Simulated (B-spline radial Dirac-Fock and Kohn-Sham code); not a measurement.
# Form factor and incoherent scattering function of Mt⁸⁴⁺

System: the Mt⁸⁴⁺ ion, configuration 1s2 2s2 2p6 3s2 3p6 3d7 (predicted ground configuration).

The run's input, task.json:

```json
{"items": [{
  "Z": 109,
  "q": 84,
  "cfg": [[1, 0, 2], [2, 0, 2], [2, 1, 6], [3, 0, 2], [3, 1, 6], [3, 2, 7]],
  "A": 277,
  "rrms": 6.0196,
  "do": ["scatter"],
  "s": [0.0, 0.05, 0.1, 0.15, 0.2, 0.25, 0.3, 0.35, 0.4, 0.45, 0.5, 0.6, 0.7, 0.8, 0.9, 1.0, 1.1, 1.2, 1.4, 1.6, 1.8, 2.0, 2.5, 3.0, 3.5, 4.0, 5.0, 6.0],
  "pz": [0, 0.1, 0.2, 0.3, 0.4, 0.5, 0.6, 0.8, 1.0, 1.2, 1.4, 1.6, 1.8, 2.0, 2.5, 3.0, 4.0, 5.0, 7.0, 10.0, 15.0, 20.0, 30.0, 40.0, 60.0, 100.0],
  "hv_scatter": [5000, 17479.3, 20000, 30000, 50000, 100000, 200000, 500000]
}]}
```

Launch: `python xray_run.py task.json out`

Level of theory: relativistic Hartree-Fock (Dirac-Fock) wave functions, averaged over the configuration; a radial finite-basis atomic code. f₀ is the Fourier transform of the spherical electron density, S the Waller-Hartree incoherent function, and s = sin θ/λ.

| s (Å⁻¹) | f₀ | S |
| --- | --- | --- |
| 0 | 25.000 | 0.000 |
| 0.05 | 24.996 | 0.004 |
| 0.1 | 24.983 | 0.016 |
| 0.15 | 24.962 | 0.035 |
| 0.2 | 24.932 | 0.062 |
| 0.25 | 24.894 | 0.097 |
| 0.3 | 24.848 | 0.139 |
| 0.35 | 24.794 | 0.189 |
| 0.4 | 24.731 | 0.246 |
| 0.45 | 24.660 | 0.310 |
| 0.5 | 24.582 | 0.382 |
| 0.6 | 24.401 | 0.546 |
| 0.7 | 24.189 | 0.736 |
| 0.8 | 23.949 | 0.952 |
| 0.9 | 23.680 | 1.192 |
| 1 | 23.385 | 1.454 |
| 1.1 | 23.065 | 1.736 |
| 1.2 | 22.721 | 2.036 |
| 1.4 | 21.971 | 2.684 |
| 1.6 | 21.151 | 3.381 |
| 1.8 | 20.274 | 4.113 |
| 2 | 19.358 | 4.865 |
| 2.5 | 16.991 | 6.756 |
| 3 | 14.681 | 8.554 |
| 3.5 | 12.583 | 10.187 |
| 4 | 10.789 | 11.635 |
| 5 | 8.178 | 14.022 |
| 6 | 6.639 | 15.869 |

f₀ starts at the number of electrons, 25, and has fallen to half at s ≈ 3.52 Å⁻¹. The sum of ⟨r²⟩ over the electrons is 0.2297 bohr².

Values without a named source are computed, but for edge energies of neutral atoms, which are taken from tables.
